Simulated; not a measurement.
All-electron atom: Pt4+ in [Xe] 4f14 5d6.

Method: scalar-relativistic Kohn-Sham, LDA (Slater exchange, VWN5 correlation), spin-unpolarised, spherical densities, point nucleus; computed with a radial shooting solver on a logarithmic mesh with Libxc functionals.

Energy parts (eV):
part                       energy
total                  -500670.22
kinetic                 558401.48
electron-nucleus      -1240763.57
Hartree                 191004.10
exchange-correlation     -9312.23

Orbitals (lengths in bohr, moments of r in powers of bohr; r(max) is where P^2 peaks):
orbital  occ.  eigenvalue (eV)   r(max)
1s          2        -78427.48  0.01062
2s          2        -13821.68  0.06125
2p          6        -11988.94  0.05060
3s          2        -3285.767   0.1727
3p          6        -2752.187   0.1718
3d         10        -2172.944   0.1398
4s          2        -745.8881   0.3899
4p          6        -570.8549   0.4101
4d         10        -358.3500   0.4182
4f         14        -121.9995   0.3842
5s          2        -152.9691   0.8663
5p          6        -106.3284   0.9715
5d          6         -53.0382    1.208

The highest occupied level is 5d at -53.038 eV. For comparison, the ionisation energy in NIST's Atomic Spectra Database is 56 eV (theoretical). In exact Kohn-Sham theory the highest level is minus the ionisation energy, but local and semilocal functionals leave it too shallow, through self-interaction and a potential that decays too fast; potentials with the right tail come closer. Summed over all electrons, <r^2> = 33.51 bohr^2, which gives a Langevin (diamagnetic) susceptibility term of -26.5 x 10^-6 cm^3/mol. The density falls to 0.001 e/bohr^3 at r = 3.14 bohr.

Run on one thread of a shared host, so times are rough (Arm Neoverse N1): 0.2 s of CPU time, 0.2 s wall, 14 iterations on 2476 mesh points.

Beside tabulated values, note that spin-unpolarised runs miss the spin-polarisation part of the exchange energy of open shells.
